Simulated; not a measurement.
Reactions of `C[SiH2]N[SiH](O)O`.

Isolated molecules relaxed with PBE0-D4/def2-TZVP; ΔE leaves out vibrations. CCSD(T)/CBS is the MP2 limit (def2-TZVPP, def2-QZVPP) plus CCSD(T) − MP2 in def2-TZVPP, frozen cores. This one scheme is used for every species. def2 core potentials past Kr. For Br, Ge, Sb outer-core shells are correlated without core-valence functions, which leaves a few kJ/mol of doubt a bond. Scalar relativity is left out up to krypton. Each species was taken in one conformer, which may not be the lowest.

Order these by ΔE at CCSD(T)/CBS, lowest first. (An estimate is asked.)
A. `C[SiH2]N[SiH](O)O` + `[OH][GeH2][Br]` → `C[SiH2]Br` + `[OH][GeH2][NH][SiH](O)O`
B. `C[SiH2]N[SiH](O)O` + `CCCO` → `CC[SiH](O)O` + `C[SiH2]NCO`
C. `C[SiH2]N[SiH](O)O` + `O[SiH2][O][GeH2][OH]` → `[OH][GeH2][O][SiH](O)O` + `C[SiH2]N[SiH2]O`
D. `C[SiH2]N[SiH](O)O` + `[CH3][SbH][SH]` → `C[SiH2][SbH][SH]` + `CN[SiH](O)O`
E. `C[SiH2]N[SiH](O)O` + `CO[SiH2]N` → `C[SiH2]N[SiH2]O` + `N[SiH2]OCO`
F. `C[SiH2]N[SiH](O)O` + `C=N` → `C[SiH2]C=N` + `N[SiH](O)O`

C (-0.13 eV), A (+0.07 eV), F (+0.73 eV), D (+0.92 eV), B (+1.01 eV), E (+1.75 eV).

Largest T1 diagnostic: 0.013, for `C[SiH2][SbH][SH]`.

Wall times of runs on species here: PBE0-D4/def2-TZVP vibrational analysis (9 runs), 11 s to 3.3 min each. They ran on 2 to 4 threads of various AMD EPYC, Arm Neoverse and Intel Xeon processors (where recorded). Some shared hosts; development build.
